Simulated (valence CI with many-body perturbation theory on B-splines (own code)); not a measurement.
Values are calculated unless marked as measured or tabulated.
**Sensitivity of CI+MBPT for Dy34+**

Method: configuration interaction combined with many-body perturbation theory (CI+MBPT): four valence electrons over a frozen Dirac-Fock core [Ar] 3d10, radial functions for each j: 6 s, 6 p, 5 d, 3 f, 1 g, with the one-electron correlation potential Σ1, the two-electron term Σ2, the three-electron term Σ3, Breit, model QED; selected CI, second order for the rest, scaled by the run's own slope (own B-spline code, finite nucleus).

The last digits are not significant, and no measured levels were compared; by estimate large intervals hold to a few tenths of a per cent, small ones and those within an open d or f shell to about a per cent.

The reference run has the lowest level (4s^2 4p1/2^2) J=0 and an ionisation energy of 1470.12 eV. Its largest variational space holds 9998 state functions.

Levels are named by their leading jj configuration (3d3/2^4 stands for four electrons in 3d with j = 3/2), which in mixed levels can hold well under half, so a name can repeat and another be missing. Letters in brackets count levels of one name in rising energy.

Changed runs:
A. correlating orbitals by l 3 3 3 2 1 → 4 4 0 0 0
B. selection threshold (hartree) 2e-08 → 2e-07; hole-hole ladder in Σ2 on → off
C. logarithmic knot step 0.27 → 0.2
D. correlating orbitals by l 3 3 3 2 1 → 2 2 1 1 0; natural orbitals for correlation on → off (bad on purpose)

Excitation energies of the reference run in cm⁻¹, and shifts in cm⁻¹:

```csv
Level,Reference,A,B,C,D
(4s^2 4p1/2 4p3/2) J=1,385798,-282,-54,+0.8,-338
(4s^2 4p1/2 4p3/2) J=2,414795,+152,-22,+0.7,+104
(4s^2 4p3/2^2) J=2,822397,+23,-47,+1.4,-66
(4s^2 4p3/2^2) J=0,886240,+624,+35,+1.3,+603
(4s 4p1/2^2 4p3/2) J=2,1001360,-417,-73,+1.7,-524
(4s 4p1/2^2 4p3/2) J=1,1100960,+261,-1.1,+1.7,+195
(4s 4p1/2 4p3/2^2) J=2 [a],1354370,-750,-129,+2.4,-927
(4s^2 4p1/2 4d3/2) J=2,1390470,+273,-65,+1.6,+7.9
(4s 4p1/2 4p3/2^2) J=3,1411770,-238,-84,+2.3,-404
(4s 4p1/2 4p3/2^2) J=0,1474910,+257,-12,+2.3,+175
(4s 4p1/2 4p3/2^2) J=1 [a],1486710,+507,-21,+2.0,+344
(4s 4p1/2 4p3/2^2) J=1 [b],1531210,+756,+22,+2.1,+651
Ionisation energy (eV),1470.12,-0.13,-0.027,+0.00087,-0.16
```

Cost: 5 timed runs behind this took 20 to 33 s of wall time each (median 26 s), on one thread of Arm Neoverse V1. The hosts were shared with other jobs, which can slow a run.
